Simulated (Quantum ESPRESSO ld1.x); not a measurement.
ld1.x (Quantum ESPRESSO 7.5) input

```
 &input
    atom='Am',
    iswitch=1,
    rel=1,
    lsd=1,
    dft='SLA-VWN',
    config='[Ar] 3d10 4s1',
    verbosity='high',
    prefix='ld1',
    max_out_wfc=37,
    file_charge='ld1.rho',
 /
```

Command: `OMP_NUM_THREADS=1 ld1.x < ld1.in > ld1.out`

It prints, in part:

```
     Program LD1 v.7.5 starts

     --------------------------- All-electron run ----------------------------

     scalar relativistic calculation

     atomic number is 95.00
     dft =SLA-VWN   lsd =1 sic =0 latt =0  beta=0.20 tr2=1.0E-14
     Exchange-correlation= SLA-VWN
                           (   1   2   0   0   0   0   0)
     mesh =2145 r(mesh) =  99.29777 a.u. xmin = -8.00 dx = 0.00800
     1 Ry =  13.60569312 eV, c = 137.03599908

     n l     nl                  e(Ry)          e(Ha)          e(eV)
     1 0     1S 1( 1.00)   -9546.835625418   -4773.417812709-129891.3158151
     2 0     2S 1( 1.00)   -2058.115423119   -1029.057711559 -28002.0868587
     2 1     2P 1( 3.00)   -1745.025122698    -872.512561349 -23742.2763113
     3 0     3S 1( 1.00)    -739.704975695    -369.852487847 -10064.1989009
     3 1     3P 1( 3.00)    -652.283474761    -326.141737381  -8874.7687868
     3 2     3D 1( 5.00)    -584.260284659    -292.130142330  -7949.2661370
     4 0     4S 1( 1.00)    -370.423443255    -185.211721627  -5039.8676945
     1 0     1S 2( 1.00)   -9546.661470731   -4773.330735365-129888.9463199
     2 0     2S 2( 1.00)   -2058.013157489   -1029.006578744 -28000.6954639
     2 1     2P 2( 3.00)   -1744.929884522    -872.464942261 -23740.9805300
     3 0     3S 2( 1.00)    -739.550597962    -369.775298981 -10062.0984848
     3 1     3P 2( 3.00)    -652.111793504    -326.055896752  -8872.4329443
     3 2     3D 2( 5.00)    -584.110404746    -292.055202373  -7947.2269169
     4 0     4S 2( 0.00)    -369.436057538    -184.718028769  -5026.4336274

     final scf error:  7.0E-15 reached in  16 iterations

     Etot =  -52878.080548 Ry,  -26439.040274 Ha, -719442.936871 eV
     Total magnetization:    1.00 Bohr mag.

     Ekin =   64509.667755 Ry,   32254.833878 Ha,  877698.742941 eV
     Encl = -124555.660643 Ry,  -62277.830321 Ha,-1694666.095438 eV
     Eh   =    7803.691119 Ry,    3901.845560 Ha,  106174.626598 eV
     Exc  =    -635.778780 Ry,    -317.889390 Ha,   -8650.210972 eV
```

Run on one thread of a shared host, so times are rough (Intel(R) Xeon(R) Processor @ 2.60GHz): 0.7 s of CPU time, 0.73 s wall, 16 iterations on 2145 mesh points.
